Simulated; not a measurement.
Species: P I. Configuration: [Ne] 3s2 3p3. All-electron calculation, non-relativistic Kohn-Sham, PBE, spin-polarised, spherical densities, point nucleus; open shells are filled with parallel spins first. Program: a radial shooting solver on a logarithmic mesh with Libxc functionals.

Normalised radial functions P(r) = r R(r), r in bohr:

| r | 2s down | 3s up |
|---|---|---|
| 0.005505 | 0.1544 | 0.0459 |
| 0.008018 | 0.2163 | 0.0643 |
| 0.01168 | 0.2977 | 0.0885 |
| 0.01701 | 0.3987 | 0.1184 |
| 0.02477 | 0.5125 | 0.1521 |
| 0.03608 | 0.6177 | 0.1830 |
| 0.05255 | 0.6699 | 0.1976 |
| 0.07592 | 0.6001 | 0.1749 |
| 0.1106 | 0.3237 | 0.0889 |
| 0.161 | -0.1963 | -0.0700 |
| 0.2346 | -0.8539 | -0.2617 |
| 0.3416 | -1.3565 | -0.3722 |
| 0.4976 | -1.3865 | -0.2584 |
| 0.7247 | -0.9382 | 0.1143 |
| 1.047 | -0.4003 | 0.5557 |
| 1.525 | -0.0904 | 0.7925 |
| 2.221 | -0.0087 | 0.6455 |
| 3.235 | -0.0003 | 0.3090 |
| 4.711 | 0.0000 | 0.0808 |
| 6.862 | 0.0000 | 0.0099 |

2s down: eigenvalue -172.40 eV, 1 radial node at r = 0.142 bohr, <r> = 0.522 bohr, 90 % of the charge inside 0.819 bohr. 3s up: eigenvalue -14.729 eV, 2 radial nodes at r = 0.139, 0.658 bohr, <r> = 1.90 bohr, 90 % of the charge inside 2.88 bohr.

Timing: the calculation behind this needed 0.12 s of wall time on one thread (processor not recorded).
